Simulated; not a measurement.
Eu+, configuration [Xe] 4f7 6s1. Method: Dirac Kohn-Sham, PBEsol, spin-unpolarised, spherical densities, finite nucleus; open shells are shared between the two j in proportion to 2j + 1; Fermi nuclear charge, rms radius 5.1115 fm; computed with a radial shooting solver on a logarithmic mesh with Libxc functionals.

X-ray form factor f0, the Fourier transform of the density (f0(0) = 62):

sin(theta)/lambda (1/angstrom)  f0 (electrons)
0.05                                    60.995
0.1                                     58.472
0.15                                    55.247
0.2                                     51.796
0.25                                    48.354
0.3                                     45.079
0.4                                     39.352
0.5                                     34.707
0.6                                     30.856
0.8                                     24.811
1                                       20.599
1.25                                    17.257
1.5                                     15.012
2                                       11.342

Timing: the calculation behind this took 0.17 s on one thread (processor not recorded).
